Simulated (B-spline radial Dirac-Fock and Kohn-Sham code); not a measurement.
## Scattering functions of Pu⁴⁺

System: Pu⁴⁺, configuration [Rn] 5f3 6d1 (not the ground configuration).

Calculated with a radial atomic solver, using configuration-average Dirac-Fock orbitals. f₀ is the Fourier transform of the spherical electron density, S the Waller-Hartree incoherent function, and s = sin θ/λ.

```tsv
s (Å⁻¹)	f₀	S
0	90.000	0.000
0.09	87.201	2.712
0.11	85.931	3.818
0.14	83.725	5.594
0.17	81.269	7.402
0.21	77.796	9.761
0.26	73.433	12.587
0.31	69.291	15.288
0.38	64.067	18.818
0.47	58.321	22.802
0.57	52.908	26.660
0.7	46.924	31.256
0.86	40.825	36.415
1.05	35.056	41.746
1.28	29.549	46.954
1.57	24.050	51.988
1.92	19.179	56.973
2.35	15.530	62.247
2.87	13.075	67.504
3.51	10.813	72.216
4.29	8.332	76.049
5.25	6.220	79.270
6.42	4.957	81.993
```

f₀ starts at the number of electrons, 90, and has fallen to half at s ≈ 0.75 Å⁻¹. The sum of ⟨r²⟩ over the electrons is 49.68 bohr².
